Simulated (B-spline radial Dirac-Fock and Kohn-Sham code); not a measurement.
Binding energies of At²⁹⁺

System: At²⁹⁺ in the configuration [Kr] 4d10 4f10; nuclear rms radius 5.5391 fm (A = 210).

The run's input, task.json:

```json
{"items": [{
  "Z": 85,
  "q": 29,
  "cfg": [[1, 0, 2], [2, 0, 2], [2, 1, 6], [3, 0, 2], [3, 1, 6], [3, 2, 10], [4, 0, 2], [4, 1, 6], [4, 2, 10], [4, 3, 10]],
  "A": 210,
  "rrms": 5.5391,
  "do": ["binding"]
}]}
```

Run with: `python xray_run.py task.json out`

These are calculated numbers from a radial finite-basis atomic code; the model is Dirac-Fock (average of configuration) total-energy differences with a finite nucleus, the Breit interaction including its frequency dependence, and self-energy and vacuum-polarisation corrections. Correlation and solid-state effects are left out. Energies are counted from the vacuum level.

All terms are in eV, carry their sign (relaxation lowers the binding energy) and add up to the binding energy; ⟨r⟩ is the mean radius of the orbital in the initial state.

```
  subshell  −ε (Koopmans)  relaxation    Gaunt  retardation      QED  binding energy  ⟨r⟩ (bohr)
    K (1s)        97308.8      -79.96  -403.14        38.19  -193.72         96670.1       0.015
   L1 (2s)        18543.9      -41.54   -47.40         3.57   -30.54         18428.0       0.064
L2 (2p1/2)        17839.4      -46.66   -80.49         8.18    -1.38         17719.1       0.052
L3 (2p3/2)        15234.5      -42.08   -53.10        12.06    -3.66         15147.7       0.061
   M1 (3s)         5275.6      -17.63    -9.42         0.70    -7.23          5242.0       0.165
M2 (3p1/2)         4959.0      -18.87   -15.97         1.40    -0.55          4925.0       0.156
M3 (3p3/2)         4362.2      -16.65   -10.25         2.43    -0.98          4336.7       0.172
M4 (3d3/2)         3854.0      -19.62    -7.34         0.72     0.49          3828.2       0.149
M5 (3d5/2)         3729.5      -18.83    -5.22         0.78     0.17          3706.4       0.154
   N1 (4s)         1919.9       -3.75    -2.50         0.22    -1.97          1911.9       0.356
N2 (4p1/2)         1779.2       -3.86    -4.09         0.38    -0.14          1771.5       0.355
N3 (4p3/2)         1619.5       -3.10    -2.54         0.65    -0.26          1614.2       0.385
N4 (4d3/2)         1390.5       -3.31    -1.58         0.17     0.11          1385.9       0.381
N5 (4d5/2)         1359.4       -3.06    -1.06         0.19     0.04          1355.5       0.390
 N6,7 (4f)         1066.8       -3.52    -0.16         0.01     0.08          1063.2       0.378
```

For the deepest level, K (1s), the Breit terms make up -0.378 % of the binding energy, QED -0.200 % and orbital relaxation -0.083 %.

Going to the tabulated ground configuration of the next ion removes an electron from N6,7 (4f), computed at 1063.2 eV. NIST lists 1050 ± 50 eV as the ionisation energy of this species (theoretical), -13.17 eV from the computed value, within the stated uncertainty.
